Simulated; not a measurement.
Gas-phase electronic energies from the program, PBE0-D4/def2-TZVP geometries. CCSD(T)/CBS is the MP2 limit (def2-TZVPP, def2-QZVPP) plus CCSD(T) − MP2 in def2-TZVPP, frozen cores. Functionals use def2-TZVPP. B3LYP here is the variant with VWN-RPA as its local correlation; programs differ in this. Each species was taken in one conformer, which may not be the lowest.

Consider the formal exchange of groups at the Si–O bond: `CC(C)O[SiH](F)F` + `C=CC(C)=O` → `C=C[SiH](F)F` + `CC(=O)OC(C)C`.

| species | B3LYP-D4 energy (Eh) |
| --- | --- |
| `CC(C)O[SiH](F)F` | -683.95474 |
| `C=CC(C)=O` | -231.34597 |
| `C=C[SiH](F)F` | -568.08233 |
| `CC(=O)OC(C)C` | -347.19269 |

**Question.** Work out ΔE.

**Answer.** ΔE = (-568.08233) + (-347.19269) − (-683.95474) − (-231.34597) = 0.02569 Eh = +16.1 kcal/mol. CCSD(T)/CBS gives +16.7 kcal/mol.

Largest T1 diagnostic among the species: 0.014.

From PBE to PBE0 (25 % exact exchange), in def2-TZVPP and without D4, ΔE moves by +1.1 kcal/mol. In def2-TZVPP, CCSD(T) changes the Hartree–Fock value by −1.5 kcal/mol (the triples alone add −0.6 kcal/mol) and MP2 changes it by −1.0 kcal/mol.

Wall-clock times of runs on species here: PBE0-D4/def2-TZVP vibrational analysis (2 runs), 2 to 3.5 min each. They ran on 2 to 4 threads of Arm Neoverse V1 (where recorded). Some shared hosts; development build.
